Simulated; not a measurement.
Input and output for methyldiphenylsulfonium nonaflate (C₁₇H₁₃F₉O₃S₂).

```yaml
crystal:
  periodic: [false, false, false]
  atoms:
    - {symbol: C, position_ang: [-0.654688, -1.567925, 2.143316]}
    - {symbol: S, position_ang: [0.023852, -0.194858, 1.178201]}
    - {symbol: C, position_ang: [-1.398096, 0.850106, 0.914986]}
    - {symbol: C, position_ang: [-2.341766, 1.158904, 1.903801]}
    - {symbol: C, position_ang: [-3.442438, 1.944625, 1.557739]}
    - {symbol: C, position_ang: [-3.597230, 2.398818, 0.241894]}
    - {symbol: C, position_ang: [-2.656551, 2.067272, -0.737012]}
    - {symbol: C, position_ang: [-1.547527, 1.283448, -0.407814]}
    - {symbol: C, position_ang: [1.034758, 0.640488, 2.414518]}
    - {symbol: C, position_ang: [0.704173, 1.845469, 3.040187]}
    - {symbol: C, position_ang: [1.620490, 2.407744, 3.935452]}
    - {symbol: C, position_ang: [2.839285, 1.773343, 4.191930]}
    - {symbol: C, position_ang: [3.162258, 0.578201, 3.539323]}
    - {symbol: C, position_ang: [2.268304, 0.007663, 2.631369]}
    - {symbol: H, position_ang: [-1.076953, -1.204229, 3.088515]}
    - {symbol: H, position_ang: [0.190654, -2.252894, 2.288010]}
    - {symbol: H, position_ang: [-1.390764, -2.038746, 1.478946]}
    - {symbol: H, position_ang: [-2.226166, 0.797574, 2.929384]}
    - {symbol: H, position_ang: [-4.186982, 2.196205, 2.318292]}
    - {symbol: H, position_ang: [-4.466427, 3.007722, -0.022153]}
    - {symbol: H, position_ang: [-2.788372, 2.405121, -1.768532]}
    - {symbol: H, position_ang: [-0.819435, 0.981217, -1.164703]}
    - {symbol: H, position_ang: [-0.240525, 2.351411, 2.828292]}
    - {symbol: H, position_ang: [1.375642, 3.352140, 4.430295]}
    - {symbol: H, position_ang: [3.548232, 2.220619, 4.894199]}
    - {symbol: H, position_ang: [4.124498, 0.091671, 3.721457]}
    - {symbol: H, position_ang: [2.515756, -0.906408, 2.078474]}
    - {symbol: O, position_ang: [0.910098, -3.836564, -1.515945]}
    - {symbol: S, position_ang: [0.805473, -2.532948, -0.862353]}
    - {symbol: O, position_ang: [-0.569054, -1.952357, -0.760015]}
    - {symbol: O, position_ang: [1.609936, -2.347333, 0.380868]}
    - {symbol: C, position_ang: [1.648895, -1.345615, -2.038149]}
    - {symbol: F, position_ang: [1.411357, -0.067769, -1.633083]}
    - {symbol: F, position_ang: [2.977429, -1.552423, -1.982855]}
    - {symbol: C, position_ang: [1.259960, -1.445223, -3.532811]}
    - {symbol: F, position_ang: [1.720927, -2.601458, -4.028392]}
    - {symbol: F, position_ang: [1.893853, -0.422393, -4.169492]}
    - {symbol: C, position_ang: [-0.244394, -1.331081, -3.879481]}
    - {symbol: F, position_ang: [-0.869321, -2.467688, -3.559631]}
    - {symbol: F, position_ang: [-0.797822, -0.296502, -3.202347]}
    - {symbol: C, position_ang: [-0.511095, -1.058090, -5.383962]}
    - {symbol: F, position_ang: [-1.810944, -1.242148, -5.625430]}
    - {symbol: F, position_ang: [-0.198686, 0.196469, -5.704405]}
    - {symbol: F, position_ang: [0.189388, -1.891595, -6.150907]}
basis:
  gaussian: {orbitals: def2-SVP, fitting: {mean_field: def2-universal-jkfit}}
hamiltonian: {xc: {name: PBE}, dispersion: d3bjatm, pseudopotentials: {relativity: none}}
scf: {omitted_lower_state_checks: [starts]}
output: {forces: true}
```

```sh
$ dft run in.yaml --threads 2 --pin off --events-out ev --progress --plain --max-ram 22528MiB --backend cuda --devices 0, --max-vram 18GiB
```

It prints (some lines left out):

```
Functional definition: PBE
  name "PBE"
  cite "Perdew, Burke & Ernzerhof, Phys. Rev. Lett. 77, 3865 (1996) doi:10.1103/PhysRevLett.77.3865"
  parent pbe
  parameter kappa = 0.804
  parameter beta = 0.06672455060314922
  exchange = pbe_x(kappa = kappa, mu = beta*pi^2/3)
  correlation = pbe_c(beta = beta)
these checks for a lower state are left out or cut short: starts
2689 factors; integrals over basis functions are off by at most 2.1e-1 eV
mean field evaluation 1: about -69956.2452 eV, gradient 1.4e2 eV
mean field evaluation 2: about -69792.8267 eV, gradient 3.0e2 eV
mean field evaluation 4: about -69995.2812 eV, gradient 3.1e1 eV
mean field evaluation 8: about -69997.6116 eV, gradient 8.2e-1 eV
mean field evaluation 16: about -69997.6046 eV, gradient 1.3e-3 eV
mean field -69997.60463738 eV, -2572.3645243431 hartree, gradient 4.9e-5 eV, S^2 0.000000; 0 other end points of the search recorded, 0 dependent functions left out
the calculation of the forces begins
reference -69997.60469639 eV, -2572.3645265119 hartree; 126, 126 occupied and 381, 381 virtual orbitals, 2689 factors
Total energy: -69999.36381498 eV, -2572.4291729277 hartree
Atom 0 force    -0.015720     0.096614     0.042666 eV/Å
Atom 1 force     0.118894    -0.174659    -0.239547 eV/Å
Atom 2 force     0.089675    -0.041627     0.080367 eV/Å
Atom 3 force     0.023077    -0.005548     0.039364 eV/Å
Atom 4 force    -0.045723     0.016851     0.014957 eV/Å
Atom 5 force    -0.047821     0.034885     0.002289 eV/Å
Atom 6 force     0.003652     0.014551    -0.033596 eV/Å
Atom 7 force     0.041303    -0.008472    -0.045161 eV/Å
Atom 8 force    -0.122724    -0.033256    -0.069175 eV/Å
Atom 9 force    -0.020026     0.017889    -0.001431 eV/Å
Atom 10 force    -0.019161     0.039300     0.014844 eV/Å
Atom 11 force     0.042090     0.017864     0.039457 eV/Å
Atom 12 force     0.033815    -0.008255     0.007955 eV/Å
Atom 13 force     0.021515    -0.045264    -0.012778 eV/Å
Atom 14 force    -0.098929     0.074738     0.213301 eV/Å
Atom 15 force     0.188713    -0.145760     0.001482 eV/Å
Atom 16 force    -0.139747    -0.101378    -0.165254 eV/Å
Atom 17 force     0.022203    -0.078437     0.193893 eV/Å
Atom 18 force    -0.156806     0.056463     0.153733 eV/Å
Atom 19 force    -0.186951     0.130542    -0.054600 eV/Å
Atom 20 force    -0.028502     0.067762    -0.212427 eV/Å
Atom 21 force     0.136321    -0.053871    -0.144953 eV/Å
Atom 22 force    -0.195189     0.085003    -0.044911 eV/Å
Atom 23 force    -0.043573     0.189934     0.103868 eV/Å
Atom 24 force     0.151196     0.093749     0.150771 eV/Å
Atom 25 force     0.202489    -0.098539     0.044684 eV/Å
Atom 26 force     0.036181    -0.176650    -0.125342 eV/Å
Atom 27 force     0.050604    -0.783335    -0.329904 eV/Å
Atom 28 force     0.124629     0.166709    -0.217356 eV/Å
Atom 29 force    -0.778038     0.288611     0.133154 eV/Å
Atom 30 force     0.442508     0.087111     0.751083 eV/Å
Atom 31 force    -0.063949    -0.039360    -0.063727 eV/Å
Atom 32 force    -0.052876     0.412369     0.161522 eV/Å
Atom 33 force     0.435137    -0.077073     0.054399 eV/Å
Atom 34 force    -0.095228     0.013208     0.083903 eV/Å
Atom 35 force     0.166981    -0.404899    -0.162783 eV/Å
Atom 36 force     0.232271     0.329094    -0.196242 eV/Å
Atom 37 force     0.103886     0.029555    -0.030612 eV/Å
Atom 38 force    -0.238244    -0.401351     0.113329 eV/Å
Atom 39 force    -0.210413     0.338205     0.217602 eV/Å
Atom 40 force     0.038939    -0.022658     0.128549 eV/Å
Atom 41 force    -0.531811    -0.078308    -0.115901 eV/Å
Atom 42 force     0.121533     0.514379    -0.145819 eV/Å
Atom 43 force     0.263816    -0.336685    -0.335652 eV/Å
Dipole moment:    -0.759478     1.760483     1.783610 e Å
Checks for a lower state left out: starts
```

Run time 5.5 s (2 threads of AMD EPYC 7R13 on a shared host and a share (18 GiB) of an NVIDIA H100 80GB HBM3), peak host memory 1.1 GiB.
